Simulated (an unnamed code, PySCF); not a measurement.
Energy difference R1 → P1 + P2, each structure at its B3LYP-D3(BJ)/def2-TZVP stationary point, reached from a drawn start (curvature not checked).
R1, Cl2Ni (SMILES [Cl][Ni][Cl]) (charge 0, multiplicity 3, Z-matrix in Å and degrees):
```
Ni
Cl 1 2.0751
Cl 1 2.0751 2 179.94
```
P1, ClNi (SMILES [Cl][Ni]) (charge 0, multiplicity 2):
| atom | x (Å) | y (Å) | z (Å) |
|---|---|---|---|
| Ni | -0.0093 | -0.0187 | -1.0462 |
| Cl | 0.0093 | 0.0187 | 1.0462 |
P2: Cl atom, charge 0, multiplicity 2.

| level | reaction energy (kJ/mol) | cost |
|---|---|---|
| HF/def2-SVP | 328.4 | - |
| HF/def2-QZVPP | 334.0 | - |
| PBE/def2-TZVPP | 386.8 | ×1 |
| revPBE/def2-TZVPP | 365.3 | ×0.9 |
| r2SCAN/def2-TZVPP | 409.5 | ×2 |
| B3LYP/def2-TZVPP | 349.1 | ×0.9 |
| PBE0/def2-TZVPP | 365.4 | ×3 |
| M06-2X/def2-TZVPP | 374.5 | - |
| CAM-B3LYP/def2-TZVPP | 347.4 | ×1 |
| wB97X-V/def2-TZVPP | 349.5 | ×2 |
| SCS-MP2/def2-TZVPP | 441.2 | - |
| SCS-MP2/def2-QZVPP | 454.5 | - |
| CCSD/def2-TZVPP | 468.4 | - |
| CCSD(T)/CBS(def2-TZVPP, def2-QZVPP) | 508.6 | ×20* |

P less R. No zero-point or thermal terms; open shells are unrestricted; no spin–orbit coupling. The spin states of the d-block species are the ones drawn and need not be the lowest.

Cores are frozen in the correlated methods. CBS(a, b) extrapolates the correlation energy as X⁻³ and adds the Hartree–Fock energy of set b.

Doubts at one or more of the structures used: a spin-contaminated determinant (HF/def2-SVP, HF/def2-QZVPP, SCS-MP2/def2-TZVPP, SCS-MP2/def2-QZVPP, CCSD/def2-TZVPP, CCSD(T)/CBS(def2-TZVPP, def2-QZVPP)); T1 above 0.05 (CCSD/def2-TZVPP, CCSD(T)/CBS(def2-TZVPP, def2-QZVPP)); a doubt about the state reached (CCSD/def2-TZVPP, CCSD(T)/CBS(def2-TZVPP, def2-QZVPP)).

Run with the unnamed code with Gaussian orbitals; PySCF for M06-2X. No computed number here is a measurement.

Costs are rough ratios of core time to PBE/def2-TZVPP (about 2.3 min over the structures, on one shared machine); a dash marks a level with no comparable run of its own. A star marks coupled-cluster runs past 200 virtual orbitals, where the program's memory plan changes under this machine's limit, so their costs aren't comparable with smaller runs.
